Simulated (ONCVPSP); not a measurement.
# Pseudopotential generation for Pa (Z = 91): ONCV, PBEsol, scalar-relativistic.

The input file (ONCVPSP 4.0.1):

```
# ATOM AND REFERENCE CONFIGURATION
# atsym  z   nc   nv     iexc    psfile
  Pa 91.00   13    5  -116133      upf
#
#   n    l    f
    1    0    2.00
    2    0    2.00
    2    1    6.00
    3    0    2.00
    3    1    6.00
    3    2   10.00
    4    0    2.00
    4    1    6.00
    4    2   10.00
    4    3   14.00
    5    0    2.00
    5    1    6.00
    5    2   10.00
    5    3    2.00
    6    0    2.00
    6    1    6.00
    6    2    2.00
    7    0    1.00
#
# PSEUDOPOTENTIAL AND OPTIMIZATION
# lmax
    3
#
#   l,   rc,      ep,       ncon, nbas, qcut
    0    2.55    0.00    3    6    6.20
    1    2.65    0.00    5   10    4.70
    2    4.00    0.00    3    7    4.70
    3    1.35    0.00    4    8    7.30
#
# LOCAL POTENTIAL
# lloc, lpopt,  rc(5),   dvloc0
    4    5    0.85    3.00
#
# VANDERBILT-KLEINMAN-BYLANDER PROJECTORs
# l, nproj, debl
    0    2    2.40
    1    2    0.90
    2    2    1.70
    3    2    2.80
#
# MODEL CORE CHARGE
# icmod, fcfact, rcfact
    3    4.75    1.60
#
# LOG DERIVATIVE ANALYSIS
# epsh1, epsh2, depsh
   -3.00    5.00    0.02
#
# OUTPUT GRID
# rlmax, drl
    6.00    0.01
#
# TEST CONFIGURATIONS
# ncnf
    4
# nvcnf
#   n    l    f
    5
    5    3    2.00
    6    0    2.00
    6    1    6.00
    6    2    1.00
    7    0    2.00
#
    5
    5    3    2.00
    6    0    2.00
    6    1    6.00
    6    2    1.00
    7    0    1.00
#
    5
    5    3    2.00
    6    0    2.00
    6    1    6.00
    6    2    1.00
    7    0    0.00
#
    5
    5    3    1.00
    6    0    2.00
    6    1    6.00
    6    2    0.00
    7    0    0.00
#
```

Command:

```bash
oncvpsp.x < Pa.dat > Pa.out
```

Output (shortened: citation, most of the input echo, consistency checks and plot data are left out):

```
ONCVPSP  (Optimized Norm-Conservinng Vanderbilt PSeudopotential)
scalar-relativistic version 4.0.1

#   n    l    f        energy (Ha)
    1    0    2.00    -4.1533103E+03
    2    0    2.00    -7.7329016E+02
    2    1    6.00    -6.4448192E+02
    3    0    2.00    -1.9445227E+02
    3    1    6.00    -1.5861536E+02
    3    2   10.00    -1.2709053E+02
    4    0    2.00    -4.9138441E+01
    4    1    6.00    -3.7432698E+01
    4    2   10.00    -2.5504874E+01
    4    3   14.00    -1.2793247E+01
    5    0    2.00    -1.0798236E+01
    5    1    6.00    -7.2046397E+00
    5    2   10.00    -3.3906229E+00
    5    3    2.00    -5.8844539E-02
    6    0    2.00    -1.6496413E+00
    6    1    6.00    -7.9557371E-01
    6    2    2.00    -7.1060734E-02
    7    0    1.00    -1.4230350E-01

Reference configufation results
  iterations    28
  all-electron total energy (Ha)   -2.71991461D+04

Begin loop to  construct optimized pseudo wave functions
and semi-local pseudopoentials for all angular momenta

Calculating optimized projector #   1

 for l=   0

    Fraction of norm inside rc  0.971036
    Optimizing pswf for qcut=   6.19 a_B^-1,  ecut=  19.19 Ha
    Residual kinetic energy error=  8.92D-08 Ha

    Energy error per electron        Cutoff
         Ha          eV             Ha
         0.01000     0.27211        7.22
         0.00100     0.02721        9.75
         0.00010     0.00272       11.61
         0.00001     0.00027       13.18

Calculating optimized projector #   2

 for l=   0

    Fraction of norm inside rc  0.093863
    Optimizing pswf for qcut=   6.19 a_B^-1,  ecut=  19.19 Ha
    Residual kinetic energy error=  3.29D-09 Ha

    Energy error per electron        Cutoff
         Ha          eV             Ha
         0.01000     0.27211        6.04
         0.00100     0.02721        9.37
         0.00010     0.00272       11.97
         0.00001     0.00027       14.03

   Wellstate for l =  1  n =  7
     eigenvalue =   0.1044
     asymptotic potential =   0.6044
     half-point radius =  5.9635

Calculating optimized projector #   1

 for l=   1

    Fraction of norm inside rc  0.889601
    Optimizing pswf for qcut=   4.70 a_B^-1,  ecut=  11.04 Ha
    Residual kinetic energy error=  3.19D-05 Ha

    Energy error per electron        Cutoff
         Ha          eV             Ha
         0.01000     0.27211        3.40
         0.00100     0.02721        7.73
         0.00010     0.00272        9.91
         0.00001     0.00027       29.14

Calculating optimized projector #   2

 for l=   1

    Fraction of norm inside rc  0.098281
    Optimizing pswf for qcut=   4.70 a_B^-1,  ecut=  11.04 Ha
    Residual kinetic energy error=  2.58D-05 Ha

    Energy error per electron        Cutoff
         Ha          eV             Ha
         0.01000     0.27211        2.96
         0.00100     0.02721        7.00
         0.00010     0.00272        9.79
         0.00001     0.00027       14.83

   Wellstate for l =  2  n =  9
     eigenvalue =   1.6289
     asymptotic potential =   2.1289
     half-point radius =  6.6985

Calculating optimized projector #   1

 for l=   2

    Fraction of norm inside rc  0.705820
    Optimizing pswf for qcut=   4.70 a_B^-1,  ecut=  11.03 Ha
    Residual kinetic energy error=  1.61D-10 Ha

    Energy error per electron        Cutoff
         Ha          eV             Ha
         0.01000     0.27211        3.10
         0.00100     0.02721        4.43
         0.00010     0.00272        5.53
         0.00001     0.00027        6.50

Calculating optimized projector #   2

 for l=   2

    Fraction of norm inside rc  0.255666
    Optimizing pswf for qcut=   4.70 a_B^-1,  ecut=  11.03 Ha
    Residual kinetic energy error=  2.72D-08 Ha

    Energy error per electron        Cutoff
         Ha          eV             Ha
         0.01000     0.27211        4.34
         0.00100     0.02721        5.66
         0.00010     0.00272        6.98
         0.00001     0.00027        8.26

   Wellstate for l =  3  n =  7
     eigenvalue =   2.7412
     asymptotic potential =   3.2412
     half-point radius =  3.4061

Calculating optimized projector #   1

 for l=   3

    Fraction of norm inside rc  0.451859
    Optimizing pswf for qcut=   7.28 a_B^-1,  ecut=  26.53 Ha
    Residual kinetic energy error=  4.78D-02 Ha

    Energy error per electron        Cutoff
         Ha          eV             Ha
         0.01000     0.27211       53.98
         0.00100     0.02721      138.88
         0.00010     0.00272      159.20
         0.00001     0.00027      236.93

Calculating optimized projector #   2

 for l=   3

    Fraction of norm inside rc  0.080528
    Optimizing pswf for qcut=   7.28 a_B^-1,  ecut=  26.53 Ha
    Residual kinetic energy error=  4.74D-02 Ha

    Energy error per electron        Cutoff
         Ha          eV             Ha
         0.01000     0.27211       32.44
         0.00100     0.02721       59.81
         0.00010     0.00272      132.56
         0.00001     0.00027      195.19

Construct Vanderbilt / Kleinmman-Bylander projectors

B matrix Hermiticity error, ll=   0
   1   2    1.3606E-04

  Orthonormal projector coefficients  1.6053E+01  2.4064E+00

B matrix Hermiticity error, ll=   1
   1   2    7.5846E-05

  Orthonormal projector coefficients  1.2190E+01  7.2100E-01

B matrix Hermiticity error, ll=   2
   1   2    6.1470E-05

  Orthonormal projector coefficients  6.9157E+00  4.2665E-01

B matrix Hermiticity error, ll=   3
   1   2   -4.3066E-04

  Orthonormal projector coefficients  2.0005E+01 -1.5939E+01

Model core correction analysis
  based on d2Exc/dn_idn_j

d2excae - all-electron derivatives

   -1.383521D-02   -1.552993D-02   -1.289300D-02   -5.928730D-03
   -3.664100D-03
   -1.552962D-02   -2.245321D-02   -1.786422D-02   -4.501923D-03
   -1.461738D-03
   -1.289270D-02   -1.786424D-02   -1.926523D-02   -8.746243D-03
   -3.152072D-03
   -5.928259D-03   -4.501905D-03   -8.746089D-03   -1.620869D-02
   -1.703127D-02
   -3.662877D-03   -1.461638D-03   -3.151423D-03   -1.702530D-02
   -2.380015D-02

d2excps - pseudofunction derivatives with no core correction

   -2.953335D-02   -2.841295D-02   -1.993952D-02   -6.960692D-03
   -4.792912D-03
   -2.841272D-02   -3.200440D-02   -2.231873D-02   -5.536355D-03
   -2.364093D-03
   -1.994014D-02   -2.231938D-02   -2.115984D-02   -9.190739D-03
   -3.601480D-03
   -6.960355D-03   -5.536460D-03   -9.190577D-03   -1.622099D-02
   -1.710510D-02
   -4.791848D-03   -2.364142D-03   -3.600835D-03   -1.709913D-02
   -2.387391D-02

rms 2nd derivative error    5.732250E-03

rmatch, rhocmatch    1.2804    3.8717

Teter function model core charge with specified parameters

d2excps - pseudofunction derivatives with core correction

   -1.562405D-02   -1.550883D-02   -1.239794D-02   -5.785567D-03
   -3.841044D-03
   -1.550882D-02   -1.729723D-02   -1.388629D-02   -4.135042D-03
   -1.394919D-03
   -1.239787D-02   -1.388625D-02   -1.504724D-02   -7.893141D-03
   -3.195318D-03
   -5.785149D-03   -4.134968D-03   -7.892925D-03   -1.585432D-02
   -1.707266D-02
   -3.839865D-03   -1.394811D-03   -3.194731D-03   -1.706667D-02
   -2.378453D-02

rms 2nd derivative error    1.807597E-03

Pseudoatom total energy  -43.814298

Diagnostic tests using Vanderbilt-Kleinman-Bylander pseudopotentials
  1 or more projectors used as specified by nproj input data

   l    rcore       rmatch      e in        delta e   norm test  slope test

   0   2.5628462   2.6406598  -1.6496413  -0.0000001   1.0001317   1.0001226
   0   2.5628462   2.6406598  -0.1423035   0.0000013   1.0000255   1.0000166

   1   2.6565037   2.7371609  -0.7955737  -0.0000004   1.0000878   1.0000905
   1   2.6565037   2.7371609   0.1044263   0.0000036   1.0001859   1.0001859

   2   4.0139420   4.1358140  -0.0710607  -0.0000004   1.0000177   1.0000161
   2   4.0139420   4.1358140   1.6289393   0.0000004   1.0000757   1.0000757

   3   1.3512590   1.3922862  -0.0588445   0.0000355   1.0001437   1.0000706
   3   1.3512590   1.3922862   2.7411555  -0.0000151   1.0005633   1.0005633

 Testing for bound ghosts
   n   l    E NL Schr. Eq   E Basis Diag.   E Cutoff

       0                      -20.259307     19.71  WARNING - GHOST(-)
   1   0       -1.649641       -1.649437     19.71
   2   0       -0.142302       -0.130245     19.71

       1                       -9.436839     71.06  WARNING - GHOST(-)
   2   1       -0.795574       -0.795572     71.06

       2                       -2.271191     16.03  WARNING - GHOST(-)
   3   2       -0.071061       -0.070821     16.03

   4   3       -0.058809       -0.041370    212.41

 Testing for highly-localized positive-energy ghosts
       l    <radius>/rc     E Basis Diag.   E Cutoff

       0        0.445713        2.127080     19.71  WARNING - GHOST(+)

       3        0.379991       36.410406    212.41  WARNING - GHOST(+)

Test configuration 0

   n   l     f        eae           eps        diff
   1   0  2.0000-4153.31029964
   2   0  2.0000 -773.29016223
   2   1  6.0000 -644.48191973
   3   0  2.0000 -194.45226536
   3   1  6.0000 -158.61535932
   3   2 10.0000 -127.09053365
   4   0  2.0000  -49.13844084
   4   1  6.0000  -37.43269766
   4   2 10.0000  -25.50487380
   4   3 14.0000  -12.79324674
   5   0  2.0000  -10.79823610
   5   1  6.0000   -7.20463971
   5   2 10.0000   -3.39062292
   5   3  2.0000   -0.05884454   -0.05880905    3.55D-05
   6   0  2.0000   -1.64964133   -1.64964139   -5.82D-08
   6   1  6.0000   -0.79557371   -0.79557416   -4.49D-07
   6   2  2.0000   -0.07106073   -0.07106110   -3.67D-07
   7   0  1.0000   -0.14230350   -0.14230223    1.27D-06

    Total energies and differences
      AE_ref= -2.71991461D+04  AE_tst= -2.71991461D+04  dif=  0.00D+00
      PS_ref= -4.38142981D+01  PS_tst= -4.38142981D+01  dif=  5.68D-14
      PSP excitation error= -5.68D-14

Test configuration 1

   n   l     f        eae           eps        diff
   1   0  2.0000-4153.33822956
   2   0  2.0000 -773.31957724
   2   1  6.0000 -644.51133457
   3   0  2.0000 -194.48106776
   3   1  6.0000 -158.64415381
   3   2 10.0000 -127.11949272
   4   0  2.0000  -49.16713365
   4   1  6.0000  -37.46140868
   4   2 10.0000  -25.53362477
   4   3 14.0000  -12.82194062
   5   0  2.0000  -10.82706867
   5   1  6.0000   -7.23364562
   5   2 10.0000   -3.42024342
   5   3  2.0000   -0.08718150   -0.08627694    9.05D-04
   6   0  2.0000   -1.68059191   -1.67954371    1.05D-03
   6   1  6.0000   -0.82376869   -0.82416716   -3.98D-04
   6   2  1.0000   -0.08769716   -0.08821846   -5.21D-04
   7   0  2.0000   -0.15412725   -0.15395861    1.69D-04

    Total energies and differences
      AE_ref= -2.71991461D+04  AE_tst= -2.71992150D+04  dif= -6.89D-02
      PS_ref= -4.38142981D+01  PS_tst= -4.38829390D+01  dif= -6.86D-02
      PSP excitation error= -2.27D-04

Test configuration 2

   n   l     f        eae           eps        diff
   1   0  2.0000-4153.55838267
   2   0  2.0000 -773.53878653
   2   1  6.0000 -644.73056664
   3   0  2.0000 -194.69990156
   3   1  6.0000 -158.86298916
   3   2 10.0000 -127.33831217
   4   0  2.0000  -49.38605239
   4   1  6.0000  -37.68032934
   4   2 10.0000  -25.75252683
   4   3 14.0000  -13.04080077
   5   0  2.0000  -11.04587241
   5   1  6.0000   -7.45247792
   5   2 10.0000   -3.63912882
   5   3  2.0000   -0.30500545   -0.30430198    7.03D-04
   6   0  2.0000   -1.90040833   -1.89943428    9.74D-04
   6   1  6.0000   -1.04336578   -1.04346463   -9.89D-05
   6   2  1.0000   -0.28828608   -0.28872222   -4.36D-04
   7   0  1.0000   -0.33657577   -0.33644641    1.29D-04

    Total energies and differences
      AE_ref= -2.71991461D+04  AE_tst= -2.71989714D+04  dif=  1.75D-01
      PS_ref= -4.38142981D+01  PS_tst= -4.36393827D+01  dif=  1.75D-01
      PSP excitation error= -2.02D-04

Test configuration 3

psatom: WARNING lschvkbb convergence error n,l,iter=   4   3   3
ea(ii),et,emin,emax -5.880905E-02 -6.468996E-02 -6.468996E-02 -6.468996E-02
run_config: WARNING for fully non-local PS atom, stg. 1
 WARNING no output for configuration 4

Test configuration 4

psatom: WARNING lschvkbb convergence error n,l,iter=   4   3   3
ea(ii),et,emin,emax -5.880905E-02 -6.468996E-02 -6.468996E-02 -6.468996E-02
run_config: WARNING for fully non-local PS atom, stg. 1
 WARNING no output for configuration 5
```

Note: ghosts flagged at negative energy: s at -551.3 eV, p at -256.8 eV, d at -61.8 eV; GHOST(+) flagged for s at 57.9 eV. A true bound ghost makes a file unfit for plane-wave use.

The run took about 4.8 s on one core of a shared server CPU.
